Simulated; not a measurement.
Naphthyltetrahydrothiophenium nonaflate, `CCCCOc1ccc([S+]2CCCC2)c2ccccc12.O=S(=O)([O-])C(F)(F)C(F)(F)C(F)(F)C(F)(F)F`, 60 atoms. Hardware: 2 threads of AMD EPYC 7R13 on a shared host and a share (18 GiB) of an NVIDIA H100 80GB HBM3.

Correlated methods freeze 45 core orbitals. Single mean-field runs in def2-SVP are fitted with def2-universal-jkfit.

(1) How many basis functions does each of these runs have, and roughly what does it cost? r2SCAN-D4/def2-SVP, charge 0 singlet, energy and forces, from earlier orbitals; PBE-D4/def2-SVP, charge 0 triplet at the geometry of the charge 0 singlet, energy, from earlier orbitals; PBE0-D4/def2-SVP, charge -1 doublet at the geometry of the charge 0 singlet, energy; r2SCAN-D4/def2-SVP, charge -1 doublet, relaxation, 13 steps; PBE0-D4/def2-SVP, charge 1 doublet at the geometry of the charge 0 singlet, energy; B2PLYP/def2-SVP, charge 0 singlet, energy, from earlier orbitals; PBE-D4/def2-SVP, charge 0 singlet, energy and forces, from earlier orbitals; PBE0-D4/def2-SVP, charge 0 triplet at the geometry of the charge 0 singlet, energy; B2PLYP/def2-SVP, charge -1 doublet at the geometry of the charge 0 singlet, energy, from earlier orbitals; PBE-D4/def2-SVP, charge -1 doublet, energy, from earlier orbitals; PBE0-D4/def2-SVP, charge -1 doublet, energy, from earlier orbitals; B2PLYP/def2-SVP, charge 1 doublet at the geometry of the charge 0 singlet, energy, from earlier orbitals.

Results:

(1) Other jobs shared the machine, so times can vary by a factor of up to 3.

```csv
run,functions,fitting or Cholesky vectors,wall time,peak host memory (GiB)
"PBE-D4/def2-SVP, charge 0 singlet, energy and forces, from earlier orbitals",641,3321,8 s,1.1
"PBE-D4/def2-SVP, charge 0 triplet at the geometry of the charge 0 singlet, energy, from earlier orbitals",641,3321,8.5 s,1.3
"PBE-D4/def2-SVP, charge -1 doublet, energy, from earlier orbitals",641,3321,9 s,1.3
"B2PLYP/def2-SVP, charge 0 singlet, energy, from earlier orbitals",641,3321,9.6 s,3.7
"PBE0-D4/def2-SVP, charge 1 doublet at the geometry of the charge 0 singlet, energy",641,3321,10 s,1.3
"PBE0-D4/def2-SVP, charge -1 doublet, energy, from earlier orbitals",641,3321,11 s,1.3
"r2SCAN-D4/def2-SVP, charge 0 singlet, energy and forces, from earlier orbitals",641,3321,12 s,1.2
"PBE0-D4/def2-SVP, charge -1 doublet at the geometry of the charge 0 singlet, energy",641,3321,14 s,1.3
"PBE0-D4/def2-SVP, charge 0 triplet at the geometry of the charge 0 singlet, energy",641,3321,15 s,1.4
"B2PLYP/def2-SVP, charge -1 doublet at the geometry of the charge 0 singlet, energy, from earlier orbitals",641,3321,15 s,3.9
"B2PLYP/def2-SVP, charge 1 doublet at the geometry of the charge 0 singlet, energy, from earlier orbitals",641,3321,15 s,3.9
"r2SCAN-D4/def2-SVP, charge -1 doublet, relaxation, 13 steps",641,3321,2.2 min,1.3
```
